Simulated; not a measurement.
Values are calculated unless marked as measured or tabulated.
Q: The mean radii <r> (bohr) of the occupied orbitals of an atom or ion are listed with their occupations. Code: a radial shooting solver on a logarithmic mesh with Libxc functionals. Model: non-relativistic Kohn-Sham, LB94 model potential, spin-polarised, spherical densities, point nucleus.

| orbital | occ. | <r> |
|---|---|---|
| 1s down | 1 | 0.01698 |
| 1s up | 1 | 0.01698 |
| 2s up | 1 | 0.07034 |
| 2s down | 1 | 0.07036 |
| 2p up | 3 | 0.05930 |
| 2p down | 3 | 0.05933 |
| 3s up | 1 | 0.1651 |
| 3s down | 1 | 0.1651 |
| 3p up | 3 | 0.1552 |
| 3p down | 1 | 0.1551 |

Name the element and its charge. Open shells, if any, are filled with parallel spins first.

A: Z = 89, actinium, charge +73: Ac73+ in [Ne] 3s2 3p4. The 1s radius gives Z: for a bare nucleus <r> = 1.5/Z, 0.01685 bohr for Z = 89, and screening makes it slightly larger (0.01698 here). The occupations add up to 16, and the charge is Z minus that.

The run behind this needed 0.09 s of wall time on one thread (processor not recorded).
